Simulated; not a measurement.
## Relative stability

The two ends of one reaction step of CH5BF2S, closed shell (PBE0-D4/def2-TZVP).

A:

B1  (-0.478, 0.690, -0.378)
C2  (0.585, 0.180, -1.391)
F3  (-1.724, 0.231, -0.371)
F4  (-0.240, 1.704, 0.445)
H5  (0.190, -0.211, 2.709)
S6  (0.234, -1.323, 1.959)
H7  (1.600, 0.307, -1.013)
H8  (0.425, -0.866, -1.656)
H9  (0.505, 0.766, -2.314)
H10  (-1.098, -1.477, 2.009)
(Å)

B:

B1  (-1.511, 0.365, 0.688)
C2  (1.329, -0.211, -1.169)
F3  (-2.163, 0.052, -0.414)
F4  (-1.046, 1.593, 0.812)
H5  (1.289, -0.923, -0.346)
S6  (-1.305, -0.883, 1.970)
H7  (1.347, 0.806, -0.776)
H8  (2.230, -0.386, -1.756)
H9  (0.454, -0.340, -1.806)
H10  (-0.624, -0.074, 2.797)
(Å)

Computed with an electronic-structure code (basis: def2-TZVPP); correlated methods freeze the cores. B3LYP uses VWN-RPA correlation.

Question: Which structure is lower at CCSD(T), and by how much? (Judge from chemistry; the value comes from the calculation.)

Answer: The calculation gives: B, by 0.439 eV (electronic energy, against the other). By their contacts, A is a complex of CH₃BF₂ ([CH3][B]([F])[F]) + H₂S and B is a complex of BHSF₂ ([F][B]([F])[SH]) + CH₄.

All methods give the same order:

```
      method  E(B) − E(A) (eV)
       SPW92            -0.402
      PBE-D4            -0.483
     BLYP-D4            -0.468
   r2SCAN-D4            -0.483
      B97M-V            -0.486
     PBE0-D4            -0.459
    B3LYP-D4            -0.449
  r2SCAN0-D4            -0.458
    BHLYP-D4            -0.425
CAM-B3LYP-D4            -0.419
     wB97X-V            -0.433
     wB97M-V            -0.416
      B2PLYP            -0.469
    PBE-QIDH            -0.459
  RPA on PBE            -0.437
          HF            -0.442
         MP2            -0.472
        CCSD            -0.423
     CCSD(T)            -0.439
```

T1 diagnostic: at most 0.012.

Labels in which every atom is bracketed show which atoms are joined, not bond orders.

For scale, one of the runs: CCSD(T)/def2-TZVPP, 236 basis functions, launched by `dft run in.yaml --threads 4 --pin off --events-out ev --progress --plain --max-ram 9574MiB`. The run took 3.5 min on 4 CPU threads of an Arm Neoverse N1 (shared host), with 4.5 GiB of host memory at its peak.
